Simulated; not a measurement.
A set of 12 reactions (substitution), with CCSD(T)/CBS values in kJ/mol:

```tsv
reaction	ΔE
`CCC(F)(F)F` + `NCS` → `CCSCN` + `FC(F)F`	23.3
`NC[SiH2]P` + `BNC` → `BN(C)CN` + `[SiH3]P`	30.2
`CC[O][AlH2]` + `C=C[Si](N)(O)Cl` → `C=C[Si](N)(Cl)OC` + `C[O][AlH2]`	66.9
`C[CH2][Mg][O]C` + `N[SiH](N)F` → `CN[SiH](N)F` + `C[CH2][Mg][OH]`	-17.5
`CB(C)C=O` + `SB(Cl)Cl` → `CSB(Cl)Cl` + `CBC=O`	56.0
`O=CC[SiH3]` + NH₃ → `NC[SiH3]` + `C=O`	87.6
`CC=C1CC1` + `N[SiH2]C=O` → `CN[SiH2]C=O` + `C=C1CC1`	50.4
`FC(F)(F)C(Cl)Cl` + `C=CCS` → `C=CCSC(F)(F)F` + `ClCCl`	6.4
`CCC(C)C#N` + `O=CO` → `N#COC=O` + `CCCC`	128.6
`[CH3][GeH]([F])[CH2]F` + `OB[SiH3]` → `FCOB[SiH3]` + `[CH3][GeH2][F]`	32.3
`CCC(F)(F)F` + `[OH][Mg][F]` → `C[O][Mg][F]` + `CC(F)(F)F`	60.2
`N=[CH][Al]([F])[SH]` + `OCS` → `N=CSCO` + `[F][AlH][SH]`	-6.5
```

Computed with an electronic-structure code on PBE0-D4/def2-TZVP structures; ΔE is electronic, products minus reactants. CBS: MP2 limit from def2 TZ/QZ plus the TZ coupled-cluster correction, frozen cores. This one scheme is used for every species. Functionals use def2-TZVPP. B3LYP here is the variant with VWN-RPA as its local correlation; programs differ in this. For Ge, Mg outer-core shells are correlated without core-valence functions, which leaves a few kJ/mol of doubt a bond. Scalar relativity is left out up to krypton. Each species was taken in one conformer, which may not be the lowest.

Question: Give the mean, mean absolute and largest difference (level minus CCSD(T)/CBS, kJ/mol) for: PBE-D4, r2SCAN-D4, PBE0-D4, ωB97X-V, ωB97M-V, B2PLYP, PBE, B3LYP, MP2/def2-TZVPP, SCS-MP2/def2-TZVPP, CCSD/def2-TZVPP, HF/def2-QZVPP, MP2/def2-QZVPP, MP2/CBS(def2). (Estimate.)

Answer: The calculation gave: 
```csv
level,mean,mean absolute,largest
PBE-D4,-5.1,5.3,-16.0
r2SCAN-D4,-2.6,4.9,-15.3
PBE0-D4,-2.6,3.0,-8.8
ωB97X-V,-2.6,3.3,-6.3
ωB97M-V,-0.7,1.9,3.5
B2PLYP,-2.6,3.2,-9.4
PBE,-4.6,5.3,-18.9
B3LYP,-3.8,5.5,-15.7
MP2/def2-TZVPP,0.1,2.9,-6.1
SCS-MP2/def2-TZVPP,-1.7,2.2,-3.6
CCSD/def2-TZVPP,-0.1,3.0,5.4
HF/def2-QZVPP,-2.1,7.6,-16.6
MP2/def2-QZVPP,0.6,3.2,-6.4
MP2/CBS(def2),1.0,4.0,-6.6
```

The largest T1 diagnostic in the set is 0.017, for `N#COC=O` (customary mark 0.02).

CCSD(T)/CBS is a level of theory with its own doubt, and the functionals carry their triple-zeta basis error, so these figures describe this set and don't rank the functionals.

Wall times of runs on species here (4 to 15 atoms): PBE-D4/def2-TZVPP single point (47 runs), 0.4 to 21 s each on 2 to 4 threads, plus one NVIDIA H100 GPU for 4 of the runs; B97M-V/def2-TZVPP single point (38 runs), 1.1 to 19 s each on 2 to 4 threads, plus one NVIDIA H100 GPU for one of the runs; PBE0-D4/def2-TZVP relaxation (47 runs), 2.4 s to 3.5 min each on 2 to 4 threads, plus one NVIDIA H100 GPU for 5 of the runs; PBE0-D4/def2-TZVP vibrational analysis (38 runs), 4 s to 5.1 min each on 2 to 4 threads, plus one NVIDIA H100 GPU for 2 of the runs. They ran on various AMD EPYC, Arm Neoverse and Intel Xeon processors (where recorded). Some hosts and some GPUs were shared with other jobs. The program was a development build.
